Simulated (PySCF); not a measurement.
# Dipole response of Am⁶⁷⁺ (americium, charge +67)

[Ar] 3d10, closed-shell 1S. All numbers are calculated (PySCF 2.14, the spin-free X2C one-electron Hamiltonian (Gaussian nucleus), in an uncontracted even-tempered set (17 s from 21 bohr⁻², ratio 2.5; 13 p from 27 bohr⁻², ratio 2.5; 7 d from 27 bohr⁻², ratio 2.5; 4 f from 110 bohr⁻², ratio 2.7; 3 g from 160 bohr⁻², ratio 2.7)). Coupled (time-dependent) response in atomic units; α is the mean over directions.

```
method  mean α (bohr³)  C₆ (like pair)      S(−4)
   UHF       0.0004048       2.760e-05  9.316e-09
  PBE0       0.0004064       2.772e-05  9.428e-09
```

S(−4) is the Cauchy moment in α(ω) = α(0) + S(−4) ω² + …

α(iu) at PBE0:

| u (hartree) | α(iu) (bohr³) |
| --- | --- |
| 0 | 0.0004064 |
| 20.0 | 0.0004027 |
| 40.0 | 0.0003920 |
| 80.0 | 0.0003556 |
| 120 | 0.0003099 |
| 160 | 0.0002645 |
| 200 | 0.0002238 |
| 300 | 0.0001481 |
| 400 | 0.0001018 |
| 600 | 5.486e-05 |
| 1000 | 2.287e-05 |

A single London oscillator, α(iu) = α/(1 + u²/ω²), gives C₆ = (3/4) ω α². Matching the computed C₆ needs ω = 4 × 2.772e-05 / (3 × 0.0004064²) = 224 hartree.

For an ion, C₆ is the dispersion term alone; charge-induced terms of lower order in 1/R come first.

Spin-orbit coupling, which splits the p, d and f shells strongly at this Z, is absent.
